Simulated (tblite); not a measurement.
Compound: C4H9FSi.
Geometry (GFN2-xTB, Å), atoms numbered from 1 in this order:
```
atom  x, y, z in Å
C1    -1.834   -0.287   -0.150
C2    -0.487    0.414   -0.123
C3     0.543   -0.119   -1.148
Si4    1.943   -0.088    0.154
C5     0.328    0.204    1.168
F6     0.287    1.299    2.017
H7    -2.483    0.101    0.632
H8    -2.322   -0.132   -1.111
H9    -1.707   -1.358    0.003
H10   -0.632    1.488   -0.261
H11    0.278   -1.121   -1.483
H12    0.639    0.503   -2.034
H13    2.821    1.075    0.119
H14    2.656   -1.333    0.433
H15   -0.038   -0.639    1.762
```

Calculated harmonic vibrations of the isolated species, GFN2-xTB (tblite), most abundant isotopes, no scaling. The method is semi-empirical: single wavenumbers can be off by several per cent or more. Modes of hydrogen on silicon can be 10 to 20 % off. One conformer, not necessarily the lowest.

Harmonic wavenumbers (cm⁻¹): 63.0, 214.1, 224.3, 294.8, 327.8, 415.7, 438.7, 493.7, 499.9, 615.8, 686.1, 744.8, 751.3, 774.8, 886.3, 947.2, 988.1, 1042.0, 1083.3, 1103.1, 1148.6, 1180.7, 1202.4, 1253.5, 1291.6, 1329.1, 1409.8, 1470.7, 1498.9, 1501.4, 2285.3, 2313.6, 2926.6, 2967.3, 2994.5, 3016.0, 3019.4, 3023.9, 3029.9.

A = 3427, B = 2691, C = 1688 MHz; mass 104.046 u (most abundant isotopes); point group C1, symmetry number 1.

What is the zero-point energy?

Half the sum of the wavenumbers: 25729 cm⁻¹ = 73.56 kcal/mol.

What is S at 273.15 K and 1 bar for an ideal gas of classical rigid rotors and harmonic oscillators?

Translation 39.43, rotation 27.17, vibration 14.58: S = 81.2 cal/(mol K).

And Cp and H(273.15 K) − H(0)?

Cp = 27.79 cal/(mol K), of which vibrations give 19.84 (their classical limit is 39 R = 77.5); H(273.15 K) − H(0) = 4.53 kcal/mol without the zero-point energy, 2.36 from vibrations.

Blend soft modes into free rotors: weight 1/[1 + (100 cm⁻¹/ν̃)⁴] for the oscillator and the rest for a rotor with moment μB/(μ + B), μ = h/(8π²ν), B = 10⁻⁴⁴ kg m². What vibrational entropy results?

13.78 cal/(mol K) in place of 14.58, which changes −T·S at 273.15 K by +0.22 kcal/mol.

Which modes carry the vibrational entropy at 273.15 K?

63.0 cm⁻¹: 4.19; 214.1 cm⁻¹: 1.85; 224.3 cm⁻¹: 1.77; 294.8 cm⁻¹: 1.30; 327.8 cm⁻¹: 1.13; 415.7 cm⁻¹: 0.78 cal/(mol K); the other 33 give 3.56 together.

Hindered rotation and anharmonicity are outside this model. Other conformers, if any are populated, would add a mixing term that is left out. The structure is chiral; the term R ln 2 for an equal mix with its mirror image is left out.

On one thread, Arm Neoverse V1 (aarch64), no GPU, shared host, this took 0.41 s wall. This covers the Hessian and the dipole derivatives.
